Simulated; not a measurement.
The program was given this input:
Input:
```yaml
crystal:
  periodic: [false, false, false]
  atoms:
    - {symbol: N, position_ang: [-1.07973113, 0.24380716, 0.15769898]}
    - {symbol: C, position_ang: [0.40675026, 0.24389944, -0.26491881]}
    - {symbol: O, position_ang: [1.09476993, -0.62780535, 0.07307325]}
    - {symbol: H, position_ang: [-1.30225326, 1.08418749, 0.71279708]}
    - {symbol: H, position_ang: [-1.69531096, 0.23783329, -0.66989687]}
    - {symbol: H, position_ang: [-1.26948531, -0.59863573, 0.72730400]}
    - {symbol: H, position_ang: [0.62650641, 1.12901100, -0.86917020]}
basis:
  gaussian:
    orbitals: def2-SV_P_.json
    fitting: {mean_field: cc-pVTZ-JKFIT, correlation: cc-pVTZ-RIFIT}
total_charge: 1
magnetization: {spin_polarized: false}
correlation: {method: ccsd_t}
```
The basis file holds def2-SV(P) in the JSON format of the Basis Set Exchange.

### Question
What does this run give for the coupled-cluster correlation energy (without the perturbative part), MP2 correlation energy, total energy?

### Answer

The coupled-cluster correlation energy (without the perturbative part) is -0.4861 Eh. The MP2 correlation energy is -0.4643 Eh and the total energy is -169.5887 Eh.
